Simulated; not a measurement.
Consider the cleavage of the Si–Sn bond: `C[SiH](F)[SnH3]` + `CCO` → `CCO[SiH](C)F` + `[SnH4]`.

Computed with an electronic-structure code on PBE0-D4/def2-TZVP structures; ΔE is electronic, products minus reactants. CCSD(T)/CBS is the MP2 limit (def2-TZVPP, def2-QZVPP) plus CCSD(T) − MP2 in def2-TZVPP, frozen cores. def2 core potentials past Kr. For Sn outer-core shells are correlated without core-valence functions, which leaves a few kJ/mol of doubt a bond. One conformer a species, not always the lowest.

```tsv
level	ΔE (kJ/mol)
HF/CBS(def2)	-124.1
CCSD/CBS(def2)	-100.5
```

Question: What does CCSD(T)/CBS give? (An estimate is asked.)

Answer: the program gave: -98.7 kJ/mol. The listed levels differ from it by -25.4, -1.8 kJ/mol.

Largest T1 diagnostic among the species: 0.013.

In def2-TZVPP, CCSD(T) changes the Hartree–Fock value by +16.5 kJ/mol (the triples alone add +1.8 kJ/mol) and MP2 changes it by +15.8 kJ/mol. From PBE to PBE0 (25 % exact exchange), in def2-TZVPP and without D4, ΔE moves by −7.3 kJ/mol.

CCSD(T)/CBS has its own doubt, a few kJ/mol and more with outer-core shells, so smaller differences from it don't rank the levels.

Wall times of runs on species here: PBE0-D4/def2-TZVP vibrational analysis (2 runs), 22 to 63 s each. They ran on 2 threads of AMD EPYC 7R13 (where recorded). Some shared hosts; development build.
